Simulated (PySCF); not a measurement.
CH7GaO, neutral, multiplicity 1. Atoms are numbered in the order given.

```xyz
10

Ga     0.4567     0.1237     0.0000
H      1.1959    -0.2500     1.3528
H      1.1959    -0.2500    -1.3528
C     -0.9266     1.5308     0.0000
H     -1.5683     1.4709    -0.8937
H     -1.5683     1.4709     0.8937
H     -0.4542     2.5279     0.0000
O     -0.7853    -1.6915     0.0000
H     -0.5590    -2.2295    -0.7710
H     -0.5590    -2.2295     0.7710
```

The structure is a stationary point at ωB97X-D3(BJ)/def2-SVP.

Calculation: HF/def2-TZVPD run with PySCF.

Mulliken values depend strongly on the basis, most of all with diffuse functions as here. ESP charges are fitted to the potential on shells at 1.4 to 2.0 van der Waals radii. Atomic charges (e):

| atom | IAO | meta-Löwdin | ESP fit | Mulliken |
|---|---|---|---|---|
| Ga1 | 0.68 | 0.48 | 0.78 | 0.65 |
| H2 | ___ | -0.18 | -0.34 | -0.28 |
| H3 | ___ | -0.18 | -0.34 | -0.28 |
| C4 | -0.72 | -0.56 | -0.45 | -0.66 |
| H5 | ___ | 0.09 | 0.07 | 0.14 |
| H6 | ___ | 0.09 | 0.07 | 0.14 |
| H7 | ___ | 0.10 | 0.06 | 0.18 |
| O8 | -0.64 | -0.60 | -0.65 | -0.65 |
| H9 | ___ | 0.38 | 0.40 | 0.39 |
| H10 | ___ | 0.38 | 0.40 | 0.39 |

Some entries are withheld; supply them. (The exact figures need the calculation; the answer reports its results.)


- H2, IAO: -0.24
- H3, IAO: -0.24
- H5, IAO: 0.12
- H6, IAO: 0.12
- H7, IAO: 0.12
- H9, IAO: 0.40
- H10, IAO: 0.40
